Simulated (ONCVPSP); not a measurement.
Configuration tests for radium (Ra) (ONCV)

```
Element                 : Ra
Generator               : ONCVPSP 4.0.1
Type                    : optimised norm-conserving Vanderbilt (ONCV)
Functional              : PBE
Relativity              : fully relativistic
Frozen core             : [Xe] 4f14 5d10
Valence charge          : 10
Reference configuration : 6s2 6p6 7s1.75 7p0.25
Partial waves           : 6s+7s: rc 3.00 bohr, ncon 3, nbas 8, qcut 4.6 1/bohr, 2 projectors; 6p+7p: rc 2.70 bohr, ncon 4, nbas 7, qcut 3.9 1/bohr, 2 projectors; d scattering state at 0.22 Ha: rc 2.85 bohr, ncon 4, nbas 8, qcut 3.3 1/bohr, 1 projector
Local potential         : polynomial inside 1.95 bohr (lpopt 5, dvloc0 -1 Ha)
Core correction         : none
```

Open shells are filled in proportion to 2j + 1.

In the d channel the program set the typed energies aside and used 0.050 Ha (j = l + 1/2; the other j can differ).

Energies are relative to the spin-unpolarised reference configuration 6s2 6p6 7s1.75 7p0.25; without spin polarisation the order of configurations can differ from experiment.

```csv
valence configuration,charge,ΔE all-electron (eV),error AE − PS (meV)
6s2 6p6 7s1 7p0,+1,4.879,+0.2
6s2 6p6 7s0 7p2,0,4.161,+0.3
```

(1) What are ΔE and the potential's error for 6s2 6p6 7s0 7p0?

(2) What are ΔE and the potential's error for 6s2 6p6 7s2 7p0?

Note: no bound ghost flagged; GHOST(+) flagged for s at 20.7 eV.

Answers

(1) ΔE = 15.010 eV all-electron; the error (AE − PS) is +1.0 meV.

(2) ΔE = -0.563 eV all-electron; the error (AE − PS) is 0.0 meV.

Timing: the ONCVPSP run behind this took 7 s (wall time) on one thread (processor not recorded).
